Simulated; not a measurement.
Consider the formal exchange of groups at a C–Si bond: `C=C[Si@@H](N)O[Si@H](N)Cl` + `F[SiH2]N[SiH2]Cl` → `C=C[SiH](F)N[SiH2]Cl` + `N[SiH2]O[SiH](N)Cl`.

Program: an electronic-structure code. Geometries: PBE0-D4/def2-TZVP. ΔE: electronic, gas phase. CCSD(T)/CBS is the MP2 limit (def2-TZVPP, def2-QZVPP) plus CCSD(T) − MP2 in def2-TZVPP, frozen cores. DFT in def2-TZVPP. B3LYP here is the variant with VWN-RPA as its local correlation; programs differ in this. One conformer a species, not always the lowest.

Is it downhill or uphill in electronic energy at CCSD(T)/CBS, and by how much? (An estimate is asked.)

Computed: Nearly level: ΔE = -0.3 kJ/mol.

What do these levels give: PBE-D4, PBE0-D4, B3LYP-D4, ωB97M-V, PBE, r2SCAN, PBE0, HF/def2-TZVPP, SCS-MP2/def2-TZVPP, SCS-MP2/def2-QZVPP, HF/CBS(def2), CCSD/CBS(def2)? (Estimate.)

Computed: PBE-D4 -1.8, PBE0-D4 -1.9, B3LYP-D4 -1.8, ωB97M-V -2.0, PBE 0.8, r2SCAN -1.5, PBE0 0.5, HF/def2-TZVPP 2.7, SCS-MP2/def2-TZVPP 0.4, SCS-MP2/def2-QZVPP 0.5, HF/CBS(def2) 3.3, CCSD/CBS(def2) 0.2 kJ/mol.

Largest T1 diagnostic among the species: 0.011.

The D4 term adds −4.3 kJ/mol with B3LYP and −2.3 kJ/mol with PBE0; it sums over pairs of atoms, weighted by their polarisabilities, and B3LYP, whose exchange is more repulsive, gets the larger term.

Wall-clock times of runs on species here (10 to 17 atoms): PBE0-D4/def2-TZVPP single point (4 runs), 2.4 to 25 s each on 2 to 4 threads, plus one NVIDIA H100 GPU for 3 of the runs; PBE0-D4/def2-TZVP vibrational analysis, 1.9 min on 4 threads. The processor was AMD EPYC 7R13 (where recorded). Some hosts and some GPUs were shared, and the program was a development build.
